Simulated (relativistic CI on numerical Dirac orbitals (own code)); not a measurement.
# Pu91+: sensitivity of the levels to the model

Base calculation: Dirac-Coulomb-Breit CI, KLI orbitals optimised for each configuration, QED by a radiative potential, unscaled Slater integrals.

Configurations in the expansion (outside the closed core 1s2): 2s, 2p, 3s, 3p, 3d, 4s, 4p, 4d, 4f, 5s, 5p, 5d, 5f, 5g. Levels of other configurations are missing.

The lowest level and the first level of each name with at least 55 % of one term (blank where a level has no safe partner in the second run):

| Level | Base (eV) | Shift (eV) |
| --- | --- | --- |
| 2s 2S_1/2 | 0.0 | 0.0 |
| 2p 2P°_1/2 | 294.4 | -0.3 |
| 2p 2P°_3/2 | 4943.7 | -0.3 |
| 3s 2S_1/2 | 19838.4 | +0.9 |
| 3p 2P°_1/2 | 19914.0 | +0.9 |
| 3p 2P°_3/2 | 21304.5 | +0.9 |
| 3d 2D_3/2 | 21314.9 | +1.1 |
| 3d 2D_5/2 | 21663.2 | +1.1 |
| 4s 2S_1/2 | 26541.7 | +1.4 |
| 4p 2P°_1/2 | 26571.4 | +1.5 |
| 4p 2P°_3/2 | 27150.8 | +1.5 |
| 4d 2D_3/2 | 27155.5 | +1.5 |
| 4f 2F°_5/2 | 27303.6 | +1.5 |
| 4d 2D_5/2 | 27303.8 | +1.5 |
| 4f 2F°_7/2 | 27373.9 | +1.5 |
| 5s 2S_1/2 | 29552.1 | +1.8 |
| 5p 2P°_1/2 | 29566.8 | +1.8 |
| 5p 2P°_3/2 | 29859.6 | +1.8 |
| 5d 2D_3/2 | 29862.1 | +1.8 |
| 5f 2F°_5/2 | 29938.0 | +1.8 |
| 5d 2D_5/2 | 29938.1 | +1.8 |
| 5g 2G_7/2 | 29974.1 | +1.8 |

At this charge energies of transitions that change n are usually good to better than 1 %, and those within a shell (Δn = 0) to a few per cent.

Problem. One thing was changed in a second run, which moved the levels as shown. Which?
A. Breit term removed
B. configuration mixing switched off
C. QED terms removed
D. P86 correlation estimate

Solution. D. P86 correlation estimate. A correlation estimate moves all levels of a configuration together before mixing; mixed levels move by a weighted share.

Run times: of two timed runs behind this, the shorter took 0.97 s of wall time and the longer 0.98 s, on one thread (processor not recorded).
